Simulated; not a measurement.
U IV, 89 electrons, occupied as [Rn] 5f3. All-electron calculation, Dirac Kohn-Sham, PBEsol, spin-unpolarised, spherical densities, finite nucleus; open shells are shared between the two j in proportion to 2j + 1; Fermi nuclear charge, rms radius 5.8571 fm. Program: a radial shooting solver on a logarithmic mesh with Libxc functionals. Some entries of the table are withheld. Estimate them.

orbital     occ.  eigenvalue (eV)  r(max) (bohr)  <r^2> (bohr^2)
1s1/2          2        -115631.4       0.008134             (1)
2s1/2          2        -21616.43        0.04859        0.003862
2p1/2          2        -20869.43        0.03465        0.002658
2p3/2          4        -17044.73        0.04358        0.003822
3s1/2          2        -5473.410         0.1371         0.02498
3p1/2          2              (2)         0.1268         0.02242
3p3/2          4              (3)         0.1446         0.02854
3d3/2          4        -3691.517         0.1112         0.02141
3d5/2          6        -3512.617         0.1159         0.02304
4s1/2          2              (4)         0.3052          0.1159
4p1/2          2              (5)         0.3010          0.1155
4p3/2          4              (6)         0.3355          0.1431
4d3/2          4        -772.8820         0.3232          0.1426
4d5/2          6        -730.5958         0.3332          0.1514
4f5/2          6        -399.7952            (7)          0.1453
4f7/2          8        -388.7792            (8)          0.1496
5s1/2          2        -330.8229         0.6344          0.4990
5p1/2          2        -269.9106            (9)          0.5422
5p3/2          4        -215.4666           (10)          0.6727
5d3/2          4        -125.8440         0.7840          0.8565
5d5/2          6        -117.7734         0.8078          0.9132
6s1/2          2         -70.1190          1.352           2.407
6p1/2          2         -52.3675          1.473           2.980
6p3/2          4         -43.1802          1.662           3.805
5f5/2    1.28571         -26.0590          1.051           2.366
5f7/2    1.71429         -25.1819          1.072           2.486

Answer. 
(1) 1s1/2 <r^2> (bohr^2): 0.0002623
(2) 3p1/2 eigenvalue (eV): -5128.342
(3) 3p3/2 eigenvalue (eV): -4247.241
(4) 4s1/2 eigenvalue (eV): -1410.786
(5) 4p1/2 eigenvalue (eV): -1254.343
(6) 4p3/2 eigenvalue (eV): -1024.553
(7) 4f5/2 r(max) (bohr): 0.2833
(8) 4f7/2 r(max) (bohr): 0.2877
(9) 5p1/2 r(max) (bohr): 0.6526
(10) 5p3/2 r(max) (bohr): 0.7246

The run behind this took 0.15 s of wall time on one thread (processor not recorded).
